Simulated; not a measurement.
A set of 12 reactions (group exchange), with CCSD(T)/CBS values in kJ/mol:

```
                                                                            reaction     ΔE
                             `CC(=O)[O][SnH3]` + `COCF` → `FC[O][SnH3]` + `COC(C)=O`   24.7
                            `[CH3][GeH2][SiH2]Cl` + CH₄ → `C[SiH2][GeH2][CH3]` + HCl  101.5
                        `B[Se][CH2][AlH][SH]` + `BCO` → `OC[BH][AlH][SH]` + `B[Se]C`   45.5
                                   `O[SiH2]I` + `C=C(O)SC` → `CS[SiH2]I` + `C=C(O)O`   42.9
                                         `C[Si](C)(O)O` + CH₄ → `C[Si](C)(C)O` + H₂O  112.6
                       `CC[O][InH2]` + `N[SiH2]C(O)F` → `N[SiH2][InH2]` + `CCOC(O)F`   21.4
                      `C=C[SiH2][Si](O)(O)F` + `C=N` → `C=C[SiH2]C=N` + `O[SiH](O)F`   -1.8
`[CH3][Al]1[CH2]C[SiH2]1` + `B[CH2][GaH2]` → `CB[CH2][GaH2]` + `[CH2]1C[SiH2][AlH]1`   -1.5
                         `C=C([SeH])[SiH2]F` + `FCCl` → `FC[SiH2]F` + `C=C(Cl)[SeH]`   40.0
                        `[AlH2][SiH2][SiH3]` + `[ZnH2]` → `[AlH2][SiH2][ZnH]` + SiH₄  -31.5
                   `[Cl][Sn][Cl]` + `CC/C(F)=C\F` → `C[CH2][Sn][Cl]` + `F/C=C(\F)Cl`  223.4
                `CC(=N)C[SiH3]` + `O[SiH](Cl)Br` → `O[Si]([SiH3])(Cl)Br` + `CC(C)=N`   -4.9
```

Gas-phase electronic energies from the program, PBE0-D4/def2-TZVP geometries. CCSD(T)/CBS is the MP2 limit (def2-TZVPP, def2-QZVPP) plus CCSD(T) − MP2 in def2-TZVPP, frozen cores. This one scheme is used for every species. Double bonds are as drawn, so ΔE can hold a change between cis and trans. Functionals use def2-TZVPP. B3LYP here is the variant with VWN-RPA as its local correlation; programs differ in this. def2 core potentials past Kr. For Br, Ga, Ge, I, In, Se, Sn outer-core shells are correlated without core-valence functions, which leaves a few kJ/mol of doubt a bond. Scalar relativity is left out up to krypton. Each species was taken in one conformer, which may not be the lowest. Close contacts that the SMILES don't draw, and that count in the energies: Sn···O 2.65 Å in `CC(=O)[O][SnH3]`; O···B 1.68 Å in `BCO`; B···O 1.69 Å in `OC[BH][AlH][SH]`.

Task: Give the mean, mean absolute and largest difference (level minus CCSD(T)/CBS, kJ/mol) for: PBE-D4, r2SCAN-D4, PBE0-D4, B3LYP-D4, ωB97M-V, PBE, r2SCAN, MP2/def2-TZVPP, SCS-MP2/def2-TZVPP, CCSD(T)/def2-TZVPP, MP2/def2-QZVPP, HF/CBS(def2), MP2/CBS(def2), CCSD/CBS(def2). (Estimate.)

Result: Computed: 
```tsv
level	mean	mean absolute	largest
PBE-D4	-3.8	7.1	15.2
r2SCAN-D4	-0.4	3.7	-9.1
PBE0-D4	-3.7	6.4	-20.1
B3LYP-D4	-0.5	4.0	-6.7
ωB97M-V	-1.0	2.7	-10.6
PBE	-4.3	6.5	-15.2
r2SCAN	-0.6	3.8	-8.9
MP2/def2-TZVPP	0.3	2.9	7.3
SCS-MP2/def2-TZVPP	0.2	3.3	-7.0
CCSD(T)/def2-TZVPP	-1.3	2.7	-10.6
MP2/def2-QZVPP	1.3	2.8	6.8
HF/CBS(def2)	0.2	10.9	-30.3
MP2/CBS(def2)	1.7	3.2	6.2
CCSD/CBS(def2)	-0.3	1.5	-4.5
```

The largest T1 diagnostic in the set is 0.016, for `[ZnH2]` (customary mark 0.02).

CCSD(T)/CBS is a level of theory with its own doubt, and the functionals carry their triple-zeta basis error, so these figures describe this set and don't rank the functionals.

Wall times of runs on species here (2 to 15 atoms): PBE-D4/def2-TZVPP single point (47 runs), 0.25 to 12 s each on 2 to 4 threads, plus one NVIDIA H100 GPU for 3 of the runs; B3LYP-D4/def2-TZVPP single point (47 runs), 0.25 to 15 s each on 2 to 4 threads, plus one NVIDIA H100 GPU for 3 of the runs; B97M-V/def2-TZVPP single point (35 runs), 0.55 to 24 s each on 2 to 4 threads; wB97M-V/def2-TZVPP single point (47 runs), 0.55 to 30 s each on 2 to 4 threads, plus one NVIDIA H100 GPU for 3 of the runs; PBE0-D4/def2-TZVP relaxation (46 runs), 0.65 s to 2.8 min each on 2 to 4 threads, plus one NVIDIA H100 GPU for 4 of the runs; PBE0-D4/def2-TZVP vibrational analysis (35 runs), 0.8 s to 5.3 min each on 2 to 4 threads, plus one NVIDIA H100 GPU for one of the runs. They ran on various AMD EPYC, Arm Neoverse and Intel Xeon processors (where recorded). Some hosts and some GPUs were shared, so the times are rough. The program was a development build.
